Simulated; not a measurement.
Trial structure: NbH4, start shape: square pyramidal with the centre at the apex.

```xyz
5

Nb     0.0000     0.0000     0.6685
H      1.7919     0.0000    -0.1671
H      0.0000     1.7919    -0.1671
H     -1.7919     0.0000    -0.1671
H      0.0000    -1.7919    -0.1671
```
Charge 0, spin multiplicity 2.

Question: What does the optimisation end at, by CCSD(T)/def2-TZVP with def2 ECPs, unrestricted, no frozen orbitals?

Answer: After 7 energy evaluations the energy has fallen by 24.0 kcal/mol and the intended bonds are there, in a shape that is four-coordinate with largest angles of 122° and 122°. The end point (C4v): saddle of order 2, 122i, 122i cm⁻¹. The lowest imaginary mode moves mainly H3, H5, H4, H2. The symmetry of the start probably held the run here.
Displaced along the imaginary mode, the structure relaxes by a further 15.6 kcal/mol and now the bonds are those of the previous point, in a shape that is tetrahedral (now against before: sorted bond angles differing by up to 31°). The end point (D2d): saddle of unresolved order (runs that reach this point disagree; here 46i cm⁻¹).

Final geometry:
```xyz
5

Nb     0.0537     0.0000     0.0001
H      0.9244     0.0000    -1.5318
H      0.4944     1.4760     0.8554
H     -1.6994     0.0000    -0.1790
H      0.4944    -1.4760     0.8554
```

At the end point <S²> of the reference = 0.77. Frozen orbitals beyond the core potentials: 0. Spin–orbit coupling is left out, which matters for heavy atoms. The multiplicity was held at 2; other spin states were not compared, and one may lie lower. Bonds are judged by distance (1.2 times the sum of covalent radii, 1.32 for bridging hydrogen, 1.5 where pieces are held stiffly; atoms across a flat four-ring of two O, N, S or halogen bridges, and doubly bridged s-block atoms, are not joined).
